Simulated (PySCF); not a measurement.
Job file and geometry (Å, from GFN2-xTB) of an NMR shielding run on `InChI=1S/C4H12GeO/c1-3-4(2)6-5/h4H,3H2,1-2,5H3/t4-/m1/s1`, GIAO PBE0/pcSseg-1 NMR shielding, non-relativistic, gas phase in PySCF; density fitting, a coarse starting grid and PySCF grid level 2 are the driver's defaults:

```
$ OMP_NUM_THREADS=1 python probes_run.py task.json out

{"job": {"kind": "nmr", "xc": "PBE0", "basis": "pcSseg-1"}, "charge": 0, "multiplicity": 1}
C     -1.901926     0.423115     1.096443
C     -1.471719    -0.093874    -0.270230
C      0.019671    -0.438229    -0.305618
C      0.395105    -1.173158    -1.588574
O      0.748996     0.773228    -0.209830
Ge     2.263069     1.013553     0.607174
H     -2.953526     0.699053     1.086336
H     -1.751399    -0.340234     1.857757
H     -1.316057     1.299201     1.364737
H     -2.045415    -0.986112    -0.527772
H     -1.659803     0.669649    -1.026901
H      0.250177    -1.087786     0.552778
H     -0.135309    -2.119641    -1.651302
H      1.466722    -1.365325    -1.603185
H      0.141823    -0.562109    -2.451086
H      2.398771     2.490913     0.502297
H      2.154761     0.522094     2.026429
H      3.387300     0.281976    -0.077772
```

Task: Write the output of this run.

Result: 
```
coarse grid: 62984 points
cycle   1  E = -2310.9409936920  dE = -1.825e-01  |g| = 1.122e+00  |ddm| = 3.645e+00
cycle   2  E = -2310.6837530789  dE =  2.572e-01  |g| = 1.587e+00  |ddm| = 1.847e+00
cycle   3  E = -2311.0734408962  dE = -3.897e-01  |g| = 3.006e-01  |ddm| = 1.452e+00
cycle   4  E = -2311.0890109927  dE = -1.557e-02  |g| = 6.796e-02  |ddm| = 2.409e-01
cycle   5  E = -2311.0896170012  dE = -6.060e-04  |g| = 1.010e-02  |ddm| = 5.414e-02
cycle   6  E = -2311.0896332459  dE = -1.624e-05  |g| = 4.010e-03  |ddm| = 1.150e-02
cycle   7  E = -2311.0896368121  dE = -3.566e-06  |g| = 6.333e-04  |ddm| = 3.474e-03
final grid: 133544 points
cycle   8  E = -2311.0896487118  dE = -4.962e-08  |g| = 7.112e-04  |ddm| = 2.075e-03
cycle   9  E = -2311.0896486409  dE =  7.097e-08  |g| = 9.130e-04  |ddm| = 1.446e-03
cycle  10  E = -2311.0896488314  dE = -1.905e-07  |g| = 1.082e-04  |ddm| = 8.203e-04
cycle  11  E = -2311.0896488334  dE = -2.043e-09  |g| = 2.148e-05  |ddm| = 8.363e-05
cycle  12  E = -2311.0896488335  dE = -6.821e-11  |g| = 3.560e-06  |ddm| = 1.904e-05
converged SCF energy = -2311.0896488335

GIAO shielding tensors (ppm)
atom      isotropic    diamagn.    paramagn.     s11        s22        s33       span
  0 C      172.714     246.953     -74.239    158.061    172.846    187.234     29.174
  1 C      149.606     248.681     -99.075    137.338    140.153    171.328     33.989
  2 C      107.445     244.473    -137.027     84.670     97.305    140.362     55.692
  3 C      161.303     247.819     -86.515    141.652    156.340    185.919     44.267
  4 O      307.836     405.469     -97.633    251.444    304.653    367.410    115.966
  5 Ge    1410.850    2756.994   -1346.144   1274.605   1310.179   1647.767    373.162
  6 H       30.652      28.467       2.185     25.841     27.742     38.372     12.531
  7 H       31.003      30.558       0.445     27.090     28.792     37.127     10.038
  8 H       30.208      31.229      -1.020     25.062     30.974     34.589      9.527
  9 H       30.452      31.867      -1.416     25.048     30.515     35.792     10.744
 10 H       30.298      32.023      -1.725     26.721     29.832     34.341      7.620
 11 H       28.419      34.021      -5.602     26.193     27.287     31.778      5.586
 12 H       30.794      30.390       0.403     26.541     28.365     37.475     10.933
 13 H       30.223      30.829      -0.607     25.293     29.733     35.642     10.349
 14 H       30.519      30.571      -0.052     27.542     28.543     35.472      7.930
 15 H       27.047      29.403      -2.357     19.867     22.811     38.463     18.596
 16 H       26.921      29.678      -2.758     20.074     23.265     37.423     17.349
 17 H       26.719      29.231      -2.512     19.521     22.951     37.684     18.164
```

Relativistic effects, spin–orbit coupling among them, are left out; they matter for Ge and for the light atoms bonded to it.

Size and cost of the density-fitted run: 186 basis functions, 23 s wall time on 1 thread of an Arm Neoverse V2, shared host; peak memory 0.83 GiB.
